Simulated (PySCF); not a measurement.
Job file and geometry (Å, from GFN2-xTB) of an NMR shielding run on `CO[C@H](C=O)[Se]C[SiH3]`, C4H10O2SeSi, PySCF, GIAO PBE0/pcSseg-1 NMR shielding, non-relativistic, gas phase; density fitting, a coarse starting grid and PySCF grid level 2 are the driver's defaults:

```
$ OMP_NUM_THREADS=1 python probes_run.py task.json out

{"job": {"kind": "nmr", "xc": "PBE0", "basis": "pcSseg-1"}, "charge": 0, "multiplicity": 1}
C     -2.932589     0.577660    -1.379827
O     -2.478554     0.592916    -0.044090
C     -1.315114    -0.087223     0.161257
C     -0.830541    -0.048873     1.562121
O     -0.117858    -0.889449     2.055777
Se     0.324823     0.933781    -0.556253
C      1.552773    -0.579808    -0.529649
Si     3.351156    -0.017865    -0.841553
H     -3.098491    -0.447829    -1.727025
H     -2.205503     1.067434    -2.039603
H     -3.869556     1.129311    -1.392975
H     -1.269189    -1.078087    -0.311184
H     -1.118213     0.875231     2.091562
H      1.214267    -1.291428    -1.284088
H      1.450806    -1.033475     0.458517
H      3.757310     0.889534     0.228351
H      4.159501    -1.237797    -0.849857
H      3.416212     0.652287    -2.142658
```

Question: Write the output of this run.

Answer: 
```
coarse grid: 69544 points
cycle   1  E = -2998.6707751749  dE = -9.468e-02  |g| = 1.116e+00  |ddm| = 3.893e+00
cycle   2  E = -2998.1510661113  dE =  5.197e-01  |g| = 1.895e+00  |ddm| = 2.459e+00
cycle   3  E = -2998.8143542119  dE = -6.633e-01  |g| = 3.420e-01  |ddm| = 2.090e+00
cycle   4  E = -2998.8341580376  dE = -1.980e-02  |g| = 1.269e-01  |ddm| = 3.226e-01
cycle   5  E = -2998.8365554518  dE = -2.397e-03  |g| = 4.030e-02  |ddm| = 1.167e-01
cycle   6  E = -2998.8368439825  dE = -2.885e-04  |g| = 6.799e-03  |ddm| = 3.772e-02
cycle   7  E = -2998.8368521378  dE = -8.155e-06  |g| = 3.472e-03  |ddm| = 8.824e-03
cycle   8  E = -2998.8368550553  dE = -2.917e-06  |g| = 6.851e-04  |ddm| = 3.525e-03
final grid: 145968 points
cycle   9  E = -2998.8369632809  dE =  5.523e-08  |g| = 1.217e-03  |ddm| = 2.640e-03
cycle  10  E = -2998.8369623092  dE =  9.717e-07  |g| = 2.535e-03  |ddm| = 2.940e-03
cycle  11  E = -2998.8369635951  dE = -1.286e-06  |g| = 1.223e-04  |ddm| = 1.932e-03
cycle  12  E = -2998.8369635987  dE = -3.604e-09  |g| = 3.196e-05  |ddm| = 1.498e-04
cycle  13  E = -2998.8369635989  dE = -2.383e-10  |g| = 9.049e-06  |ddm| = 4.128e-05
converged SCF energy = -2998.8369635989

GIAO shielding tensors (ppm)
atom      isotropic    diamagn.    paramagn.     s11        s22        s33       span
  0 C      127.313     245.712    -118.399     94.498    104.895    182.547     88.049
  1 O      287.035     393.993    -106.958    223.938    299.156    338.012    114.075
  2 C       84.095     256.282    -172.187     45.768     87.826    118.690     72.921
  3 C        9.307     247.370    -238.064    -79.815     18.425     89.309    169.124
  4 O     -187.983     400.699    -588.682   -661.606   -273.080    370.735   1032.341
  5 Se    1637.258    3003.150   -1365.892   1237.873   1530.833   2143.068    905.195
  6 C      178.390     255.556     -77.166    158.782    176.926    199.463     40.681
  7 Si     422.538     878.854    -456.316    394.114    410.363    463.138     69.023
  8 H       28.382      29.070      -0.688     25.223     25.367     34.555      9.333
  9 H       27.587      30.939      -3.351     22.481     27.815     32.467      9.986
 10 H       27.802      27.506       0.296     23.691     25.325     34.390     10.700
 11 H       27.169      34.908      -7.740     21.282     28.018     32.206     10.924
 12 H       22.411      29.394      -6.983     20.181     21.219     25.832      5.650
 13 H       30.190      32.867      -2.677     22.716     28.562     39.292     16.575
 14 H       29.916      32.967      -3.051     22.687     29.787     37.275     14.588
 15 H       27.891      28.388      -0.497     23.876     26.496     33.300      9.424
 16 H       27.532      27.542      -0.010     23.676     24.995     33.926     10.250
 17 H       27.759      28.354      -0.594     23.582     26.475     33.221      9.639
```

Relativistic effects, spin–orbit coupling among them, are left out; they matter for Se and for the light atoms bonded to it.

Size and cost of the density-fitted run: 217 basis functions, 100 s wall time on 1 thread of an Arm Neoverse N1, shared host; peak memory 1.1 GiB.
